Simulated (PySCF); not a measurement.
# Which is lower?

The two ends of one reaction step of CH7ClOSi, closed shell (PBE0-D4/def2-TZVP).

A:

```tsv
atom	x (Å)	y (Å)	z (Å)
Si1	-1.0753	-0.5440	0.9483
O2	0.1320	0.1541	0.0534
C3	0.6107	-0.4252	-1.1481
H4	-1.2912	0.3573	2.1000
H5	-2.3072	-0.6710	0.1252
H6	-0.6556	-1.8985	1.3951
H7	0.8737	1.7225	0.3465
Cl8	1.4961	2.8672	0.4350
H9	1.3918	0.2227	-1.5469
H10	1.0345	-1.4169	-0.9617
H11	-0.1909	-0.5097	-1.8884
```

B:

Si1  (-0.690, 0.420, 1.794)
O2  (-0.414, 0.109, -1.271)
C3  (0.665, -0.754, -1.555)
H4  (-0.827, 0.537, 3.266)
H5  (-1.994, 0.658, 1.144)
H6  (-0.110, -0.895, 1.450)
H7  (-0.072, 1.005, -1.201)
Cl8  (0.632, 1.909, 1.228)
H9  (1.444, -0.708, -0.786)
H10  (0.266, -1.769, -1.581)
H11  (1.118, -0.538, -2.529)
(Å)

Computed with PySCF 2.14 with density fitting (its default auxiliary sets; JK sets also for MP2 and CCSD(T)) (basis: def2-TZVPP); correlated methods freeze the cores. B3LYP uses VWN-RPA correlation.

Problem. Which structure is lower at CCSD(T), and by how much? (Judge from chemistry; the value comes from the calculation.)

Solution. By the calculation: A, by 6.4 kJ/mol (electronic energy, against the other). By their contacts, A is a complex of CH₆OSi ([CH3][O][SiH3]) + HCl and B is a complex of SiH₃Cl ([SiH3][Cl]) + CH₄O ([CH3][OH]).

Problem. Do the other methods give the same order? (Judge from chemistry; the calculation decides.)

Solution. The calculation gives: Not all: PBE-D4, PBE0-D4, wB97M-V give the other order.

```tsv
method	E(B) − E(A) (kJ/mol)
SPW92	9.6
PBE-D4	-0.5
r2SCAN-D4	2.0
PBE0-D4	-1.3
B3LYP-D4	6.9
BHLYP-D4	5.9
wB97M-V	-0.7
HF	3.3
MP2	7.0
CCSD	6.0
CCSD(T)	6.4
```

No T1 diagnostic of these runs exceeds 0.010.

Labels in which every atom is bracketed show which atoms are joined, not bond orders.

For scale, one of the runs: CCSD(T)/def2-TZVPP, 244 basis functions, launched by `OMP_NUM_THREADS=4 python run.py`. Time: 21 min of wall clock on 4 CPU threads of an Arm Neoverse V1; the host was shared. Peak host memory: 4.9 GiB.
